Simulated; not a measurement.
Ac LXXIII, 17 electrons, occupied as [Ne] 3s2 3p5 (the NIST ground configuration). Calculated with a radial shooting solver on a logarithmic mesh with Libxc functionals: scalar-relativistic Kohn-Sham, LDA (Slater exchange, VWN5 correlation), spin-polarised, spherical densities, finite nucleus; open shells are filled with parallel spins first (spin-orbit coupling, left out, can overturn this in heavy ions); Fermi nuclear charge, rms radius 5.6697 fm.

Normalised radial functions P(r) = r R(r), r in bohr:

```
   r/bohr * 3p down, o 3d down (the largest magnitude, 2.87, reaches the edge; | marks zero, & curves that meet)
0.0007009                             &
0.0008699                             &
 0.001071                             &
 0.001329                             &
  0.00165                             &
 0.002048                             o*
 0.002521                             o*
 0.003129                             o*
 0.003883                             o *
 0.004819                             o *
 0.005934                             o  *
 0.007364                             o   *
  0.00914                             o     *
  0.01134                             |o      *
  0.01397                             |o        *
  0.01733                             | o         *
  0.02151                             |  o           *
   0.0267                             |   o           *
  0.03287                             |      o         *
   0.0408                             |         o    *
  0.05063                             |         *   o
  0.06284                             | *                o
  0.07799                     *       |                      o
  0.09603           *                 |                          o
   0.1192   *                         |                          o
   0.1479  *                          |                       o
   0.1836       *                     |                 o
    0.226               *             |          o
   0.2805                      *      |    o
   0.3482                           * | o
   0.4321                             &
```

3p down: eigenvalue -9294.1 eV, 1 radial node at r = 0.0660 bohr, <r> = 0.147 bohr, 90 % of the charge inside 0.218 bohr. 3d down (empty): eigenvalue -8637.2 eV, 0 radial nodes, <r> = 0.131 bohr, 90 % of the charge inside 0.199 bohr.

The calculation behind this took 0.1 s (wall time) on one thread (processor not recorded).
